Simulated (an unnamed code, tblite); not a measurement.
Cost and result up the ladder for In₄As₅H₁₆⁺ (25 atoms). Charge 1, multiplicity 1. Geometry: r2SCAN-D4/def2-SVP.

```xyz
25

In    0.9209   -1.0843    2.3500
In   -1.5519    2.9881    0.7775
In    2.7269    0.7403   -1.8332
In   -1.7552   -1.3721   -1.6063
As    2.8434   -0.6255    0.5604
As   -0.2763    1.2948    2.5548
As   -0.8493   -2.3379    0.7447
As   -2.6791    0.9797   -0.7495
As    0.5684   -0.7192   -2.7462
H     1.3037   -1.9271    3.7909
H    -0.2795    3.5599   -0.2085
H    -2.8582    3.6207    1.6761
H     4.0563    0.1804   -2.7434
H     2.0276    2.2340   -1.3826
H    -2.8142   -2.4199   -2.4510
H     3.9553   -0.0320    1.3937
H     3.4795   -1.9823    0.3664
H     0.7877    2.1219    3.2401
H    -1.1524    1.1141    3.7729
H    -2.0538   -2.6940    1.5824
H    -0.3572   -3.7471    0.5175
H    -4.0399    0.6219   -0.1974
H    -3.1797    1.6195   -2.0246
H     1.0480   -2.0289   -3.3288
H     0.1292   -0.1050   -4.0559
```

The unnamed code on 2 threads of AMD EPYC 7R13 on a shared host and a share (18 GiB) of an NVIDIA H100 80GB HBM3; xTB runs through tblite. Times are rough, summed over both states, and most runs start from the orbitals of an earlier one. PBE0-D4/def2-TZVP serves as the yardstick here, not as an exact answer. The other state is a triplet.

In the def2 sets In takes a core potential; there is no spin–orbit coupling. The xTB rows come from tblite. Single mean-field runs in def2-TZVP are fitted with def2-universal-jkfit. HOMO above LUMO, or a gap near zero within one spin, warns that the state may not be the lowest or that an electron is smeared out.

xTB has no spin-polarisation term.

| level | functions | wall time |
| --- | --- | --- |
| GFN2-xTB | 97 | – |
| GFN1-xTB | 113 | – |
| PBE-D4/def2-TZVP (with forces) | 536 | 13 s |
| PBE0-D4/def2-TZVP | 536 | 14 s |

(1) Estimate what each level gives for the vertical triplet (eV).

Answers

(1) 
| level | vertical triplet (eV) | difference from PBE0-D4/def2-TZVP (eV) | remarks |
| --- | --- | --- | --- |
| GFN2-xTB | 3.34 | -1.34 | – |
| GFN1-xTB | 3.51 | -1.18 | – |
| PBE-D4/def2-TZVP (with forces) | 4.19 | -0.50 | gap within one spin near zero (triplet) |
| PBE0-D4/def2-TZVP | 4.69 | 0.00 | – |
